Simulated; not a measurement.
Computed with an electronic-structure code on PBE0-D4/def2-TZVP structures; ΔE is electronic, products minus reactants. CCSD(T)/CBS is the MP2 limit (def2-TZVPP, def2-QZVPP) plus CCSD(T) − MP2 in def2-TZVPP, frozen cores. DFT in def2-TZVPP. B3LYP here is the variant with VWN-RPA as its local correlation; programs differ in this. For Br, Ge outer-core shells are correlated without core-valence functions, which leaves a few kJ/mol of doubt a bond. Scalar relativity is left out up to krypton. Each species was taken in one conformer, which may not be the lowest.

Consider the redistribution: `N[SiH](O)Br` + `C[O][GeH]([OH])[F]` → `CO[SiH](O)Br` + `[NH2][GeH]([OH])[F]`.

```csv
level,ΔE (kJ/mol),difference from CCSD(T)/CBS
PBE-D4,-21.6,3.1
PBE0-D4,-23.3,1.4
ωB97M-V,-23.3,1.4
B2PLYP,-23.6,1.1
r2SCAN,-22.9,1.8
B3LYP,-23.6,1.1
HF/def2-TZVPP,-25.7,-1.0
MP2/def2-TZVPP,-23.8,0.9
SCS-MP2/def2-TZVPP,-23.5,1.2
CCSD/def2-TZVPP,-24.2,0.5
HF/def2-QZVPP,-25.6,-0.9
MP2/def2-QZVPP,-24.4,0.3
SCS-MP2/def2-QZVPP,-24.0,0.7
HF/CBS(def2),-25.6,-0.9
MP2/CBS(def2),-24.9,-0.2
CCSD/CBS(def2),-25.3,-0.6
CCSD(T)/CBS,-24.7,0
```

Largest T1 diagnostic among the species: 0.012.

CCSD(T)/CBS has its own doubt, a few kJ/mol and more with outer-core shells, so smaller differences from it don't rank the levels.

Wall times of runs on species here (8 to 10 atoms): PBE-D4/def2-TZVPP single point (4 runs), 1.2 to 3.6 s each; PBE0-D4/def2-TZVP vibrational analysis (2 runs), 53 s to 2.5 min each. They ran on 2 to 4 threads of various AMD EPYC, Arm Neoverse and Intel Xeon processors. The hosts were shared with other jobs. The program was a development build.
